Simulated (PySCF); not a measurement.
**A series of derivatives of CO[SiH](F)OC**

Parent skeleton `[CH3:1][O:2][SiH:3]([F:4])[O:5][CH3:6]`; one hydrogen on atom 3 is replaced by X. Hydrogens on one atom are averaged.

Theoretical values (PySCF): shielding tensors at PBE0/pcSseg-1 (GIAO), GFN2-xTB geometry. Relativity neglected, gas phase, rapidly exchanging positions averaged, one conformer.

Scale: ¹³C, ²⁹Si, ¹H vs TMS; H2O for ¹⁷O; CFCl3 for ¹⁹F (reference shieldings calculated alike).

**Question.** Order these by the shift of O2/O5, most shielded first.
A. X = CF3
B. X = OCH3
C. X = OCOCH3
D. X = COCH3
E. X = COOH

**Answer.** B (16.1 ppm), C (20.7 ppm), A (24.7 ppm), D (27.0 ppm), E (29.5 ppm).

**Question.** Order these by the shift of Si3, most shielded first.
A. X = C2H5
B. X = CHO
C. X = COOH
D. X = CH2F
E. X = OCH3
F. X = cBu

**Answer.** B (-101.4 ppm), E (-92.5 ppm), C (-86.8 ppm), D (-65.0 ppm), F (-56.9 ppm), A (-49.4 ppm).

Unscaled 19F shifts against computed CFCl3 carry errors that often reach 10 to 50 ppm. Unscaled 17O shifts of doubly bonded oxygen tend to come out too high, by tens of ppm or more. Experimental scales use liquid or dissolved standards, which lie at an offset from isolated H2O (liquid H2O: subtract about 36 ppm).

Time and hardware: 9 timed runs behind this (PBE0/pcSseg-1 NMR shielding; inputs of 15 to 23 atoms) took 36 to 80 s of wall time each (median 53 s), on one thread of Arm Neoverse N1 or Arm Neoverse V1. The hosts were shared, so the times are rough.
